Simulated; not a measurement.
Results of a calculation; reference values are marked as such.
Species: neutral scandium. Configuration: [Ar] 3d1 4s2. Code: a radial shooting solver on a logarithmic mesh with Libxc functionals. Model: Dirac Kohn-Sham, BLYP, spin-unpolarised, spherical densities, finite nucleus; open shells fill j = l - 1/2 first; Fermi nuclear charge, rms radius 3.5459 fm.

Normalised radial functions P(r) = r R(r) (large component), r in bohr:

```
   r/bohr * 3p1/2, o 3p3/2, + 4s1/2 (the largest magnitude, 0.973, reaches the edge; | marks zero, & curves that meet)
 0.006203                             &+
 0.008142                             &+
  0.01069                             &+
  0.01403                             o*+
  0.01841                             |&+
  0.02398                             |&+
  0.03147                             | &
  0.04131                             | +&
  0.05422                             | +  &
  0.07117                             |+     &
  0.09342                             +        &
   0.1226                            +|           &
   0.1609                          +  |             &
   0.2113                         +   |             &
   0.2773                         +   |         &
    0.364                           + |  &
   0.4777                     &       | +
   0.6271          &                  |     +
   0.8231   &                         |      +
     1.08  &                          |   +
    1.418        &                  + |
    1.847               o*   +        |
    2.424               +       &     |
    3.181             +             & |
    4.176                +           o*
    5.481                    +        &
    7.195                         +   &
    9.443                            +&
     12.4                             &
```

3p1/2: eigenvalue -33.712 eV, 1 radial node at r = 0.390 bohr, <r> = 1.16 bohr, 90 % of the charge inside 1.80 bohr. 3p3/2: eigenvalue -33.198 eV, 1 radial node at r = 0.393 bohr, <r> = 1.17 bohr, 90 % of the charge inside 1.81 bohr. 4s1/2: eigenvalue -4.036 eV, 3 radial nodes at r = 0.0957, 0.413, 1.33 bohr, <r> = 3.71 bohr, 90 % of the charge inside 5.61 bohr.

The calculation behind this took 0.09 s (wall time) on one thread (processor not recorded).
